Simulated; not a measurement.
Values are calculated unless marked as measured or tabulated.
Species: As4+. Configuration: [Ar] 3d10 4s1.

Level of theory: Dirac Kohn-Sham, B86b exchange with PBE correlation, spin-unpolarised, spherical densities, point nucleus (a radial shooting solver on a logarithmic mesh with Libxc functionals).

Energy parts (eV):
| part | energy |
|---|---|
| total | -61428.552 |
| kinetic | 62818.124 |
| electron-nucleus | -146806.975 |
| Hartree | 24813.895 |
| exchange-correlation | -2253.596 |

Orbitals (lengths in bohr, moments of r in powers of bohr; <r^-3> diverges for s and p1/2; r(90%) holds 90 % of the orbital's charge):
1s1/2: occ. 2; eigenvalue (eV) -11769.59; r(90%) 0.0813
2s1/2: occ. 2; eigenvalue (eV) -1537.044; r(90%) 0.314
2p1/2: occ. 2; eigenvalue (eV) -1378.703; r(90%) 0.286
2p3/2: occ. 4; eigenvalue (eV) -1342.111; <r^-3> 1065; r(90%) 0.291
3s1/2: occ. 2; eigenvalue (eV) -240.5984; r(90%) 0.892
3p1/2: occ. 2; eigenvalue (eV) -187.3392; r(90%) 0.933
3p3/2: occ. 4; eigenvalue (eV) -182.3024; <r^-3> 147.8; r(90%) 0.949
3d3/2: occ. 4; eigenvalue (eV) -91.0757; <r^-3> 17.54; r(90%) 1.11
3d5/2: occ. 6; eigenvalue (eV) -90.3352; <r^-3> 17.02; r(90%) 1.11
4s1/2: occ. 1; eigenvalue (eV) -57.0356; r(90%) 2.43
4p1/2: occ. 0; eigenvalue (eV) -44.9670; r(90%) 2.76
4p3/2: occ. 0; eigenvalue (eV) -44.4063; <r^-3> 16.62; r(90%) 2.79
4d3/2: occ. 0; eigenvalue (eV) -27.5050; <r^-3> 1.543; r(90%) 3.74
4d5/2: occ. 0; eigenvalue (eV) -27.4403; <r^-3> 1.512; r(90%) 3.75
5s1/2: occ. 0; eigenvalue (eV) -24.7154; r(90%) 4.92

The highest occupied level is 4s1/2 at -57.036 eV. The density falls to 0.001 e/bohr^3 at r = 2.83 bohr. Summed over all electrons, <r^2> = 12.55 bohr^2, which gives a Langevin (diamagnetic) susceptibility term of -9.94 x 10^-6 cm^3/mol. For comparison, the ionisation energy in NIST's Atomic Spectra Database is 62.8 eV (measured). In exact Kohn-Sham theory the highest level is minus the ionisation energy, but local and semilocal functionals leave it too shallow, through self-interaction and a potential that decays too fast; potentials with the right tail come closer.

Run on one thread of a shared host, so times are rough (Arm Neoverse V2): 0.11 s of CPU time, 0.11 s wall, 15 iterations on 2476 mesh points.

Beside tabulated values, note that spin-unpolarised runs miss the spin-polarisation part of the exchange energy of open shells.
